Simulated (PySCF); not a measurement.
An unknown gives this computed stick spectrum. Level of theory: PySCF, TDDFT CAM-B3LYP/def2-SVPD, vertical, gas phase, core orbitals frozen in the response. Geometries: GFN2-xTB, one conformer each.

| state | E (eV) | f |
| --- | --- | --- |
| S1 | 5.04 | 0.0070 |
| S2 | 6.33 | 0.127 |
| S3 | 6.55 | 0.0035 |
| S4 | 6.85 | 0.020 |
| S5 | 7.15 | 0.064 |
| S6 | 7.27 | 0.089 |
| S7 | 7.33 | 0.0066 |
| S8 | 7.46 | 0.014 |

Orbital energies (eV): HOMO-3 -10.39, HOMO-2 -9.83, HOMO-1 -9.07, HOMO -8.75, LUMO 0.27, LUMO+1 1.30, LUMO+2 1.41.

**Question.** Which candidate is it?
A. `N#C[C@@H]1C(C[C@H]1Cl)=C`
B. `CO[C@H](/C=N/[H])C(Cl)=C`
C. `C(C[Si@@H](Cl)CC#N)C#N`
D. `N#CC[SiH](Cl)CC#N`
E. `C=CC[Si@H](Cl)CC#N`

**Answer.** B. Its S1, at 5.04 eV, is the lowest among the candidates; the nearest of the others has S1 at 6.78 eV. S1 is HOMO-1→LUMO (52%), HOMO→LUMO (20%), HOMO-2→LUMO (10%). Löwdin shares by element: HOMO carbon 51% or more, chlorine 23%, nitrogen 7% (atoms not listed hold the other 19%); LUMO carbon 49% or more, nitrogen 24% (atoms not listed hold the other 27%). At the same level the other candidates give, for their lowest levels:
- `N#CC[SiH](Cl)CC#N`: 7.65 eV (f 0.002); 7.69 eV (f 0.001); 7.73 eV (f 0.047); 7.92 eV (f 0.027); 7.98 eV (f 0.003); T1 6.38 eV; HOMO -10.51, LUMO 0.55 eV
- `C=CC[Si@H](Cl)CC#N`: 6.78 eV (f 0.209); 7.23 eV (f 0.030); 7.36 eV (f 0.091); 7.60 eV (f 0.003); 7.66 eV (f 0.024); T1 4.35 eV; HOMO -8.92, LUMO 0.67 eV
- `N#CCC[Si@@H](Cl)CC#N`: 7.63 eV (f 0.021); 7.70 eV (f 0.026); 7.76 eV (f 0.001); 7.94 eV (f 0.003); 7.98 eV (f 0.009); T1 6.38 eV; HOMO -10.30, LUMO 0.49 eV
- `C=C1C[C@@H](Cl)[C@@H]1C#N`: 6.86 eV (f 0.245); 7.10 eV (f 0.030); 7.11 eV (f 0.003); 7.47 eV (f 0.001); 7.49 eV (f 0.024); T1 4.27 eV; HOMO -9.50, LUMO 0.17 eV

The values belong to the conformer `[H]/[N:6]=[CH:5]/[C@H:4]([C:2](=[CH2:1])[Cl:3])[O:7][CH3:8]`: C1–C2–C4–C5 -112°, C2–C4–C5–N6 -112°, C2–C4–O7–C8 168°.
Triplets come from the Tamm–Dancoff approximation.

Timing: 5 timed runs behind this (TDDFT CAM-B3LYP/def2-SVPD; inputs of 13 to 16 atoms) needed 45 s to 2.4 min of wall time each (median 87 s), on one thread of various Arm Neoverse and Intel Xeon processors. The hosts were shared, so the times are rough.
